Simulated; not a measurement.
All-electron atom: S V in [Ne] 3s2.

Calculated with a radial shooting solver on a logarithmic mesh with Libxc functionals: scalar-relativistic Kohn-Sham, PBE, spin-polarised, spherical densities, finite nucleus; Fermi nuclear charge, rms radius 3.2611 fm.

Energy parts (eV):
| part | energy |
|---|---|
| total | -10743.691 |
| kinetic | 10787.915 |
| electron-nucleus | -24906.681 |
| Hartree | 4025.836 |
| exchange-correlation | -650.761 |

Orbitals (lengths in bohr, moments of r in powers of bohr; r(max) is where P^2 peaks):
orbital  occ.  eigenvalue (eV)   r(max)
1s          2        -2468.004  0.06329
2s          2        -271.1296   0.3875
2p          6        -216.1877   0.3248
3s          2         -65.9265    1.309
3p          0         -53.4510    1.390
3d          0         -36.3390    1.479

The highest occupied level is 3s at -65.926 eV. The electron density at the nucleus is 2966 e/bohr^3 (large components only). Summed over all electrons, <r^2> = 6.914 bohr^2, which gives a Langevin (diamagnetic) susceptibility term of -5.48 x 10^-6 cm^3/mol. The density falls to 0.001 e/bohr^3 at r = 2.80 bohr. For comparison, the ionisation energy in NIST's Atomic Spectra Database is 72.595 eV (measured). In exact Kohn-Sham theory the highest level is minus the ionisation energy, but local and semilocal functionals leave it too shallow, through self-interaction and a potential that decays too fast; potentials with the right tail come closer.

Timing: the calculation behind this took 0.08 s on one thread (processor not recorded).
